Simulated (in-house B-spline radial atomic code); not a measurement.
## Ionising Fm89+ with different functionals

Computed with a B-spline radial code for spherical atoms: four-component Dirac-Coulomb Hamiltonian, Fermi nucleus of rms radius 5.88517 fm, spin-restricted, spherical fractional occupations for the functionals. The ionisation energy is the difference of two self-consistent energies, [Ne] 3s1 → [He] 2s2 2p6, without Breit or QED terms; ε is the level of the shell that loses the electron (mean over j).

```tsv
method	rung	ΔSCF (eV)	-ε(3s) (eV)
BLYP	GGA	?	?
PBE	GGA	15089.5	14995.5
PW91	GGA	?	?
OLYP	GGA	15082.0	14986.4
```

(1) What does BLYP give?

(2) What does PW91 give?

(3) How do they compare with the NIST value?

Answers

(1) ΔSCF 15086.8 eV, and -ε(3s) = 14996.1 eV.

(2) ΔSCF 15090.3 eV, and -ε(3s) = 14996.3 eV.

(3) NIST lists 15000 eV ± 300 (tabulated theory, ground level to ground level). Errors run from +82.0 to +90.3 eV; all lie within about twice that uncertainty, so the table can't rank the methods.

Cost: 4 timed runs behind this needed 0.24 to 0.49 s of wall time each, on one thread (processor not recorded).
